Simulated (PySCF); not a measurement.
HClSn, singlet, at a GFN2-xTB geometry (such geometries of metal compounds can be far from the true shape) (core potentials on Sn).

Input for PySCF:
```python
from pyscf import gto, scf, dft, tdscf

mol = gto.M(
    atom='''
Sn   -0.29979143   -0.30707348    0.39347704
H    -1.55158507   -1.01719066   -0.84491993
Cl    0.97300921    0.96299204   -1.10758423
''',
    basis='def2-svpd',
    ecp={'Sn': 'def2-svpd'},
    verbose=4,
)

mf = dft.RKS(mol)
mf.xc = 'm062x'
mf.kernel()
td = mf.TDA()
td.nstates = 5
td.kernel()
td.analyze(verbose=3)
```

Problem. Estimate the number of basis functions that M062X/def2-SVPD, TDA in PySCF returns for this input.

Solution. 67

Problem. What is the computed excitation energies found (M062X/def2-SVPD, TDA)?

Solution. 2.67, 5.05, 5.20, 5.64, 5.83 eV
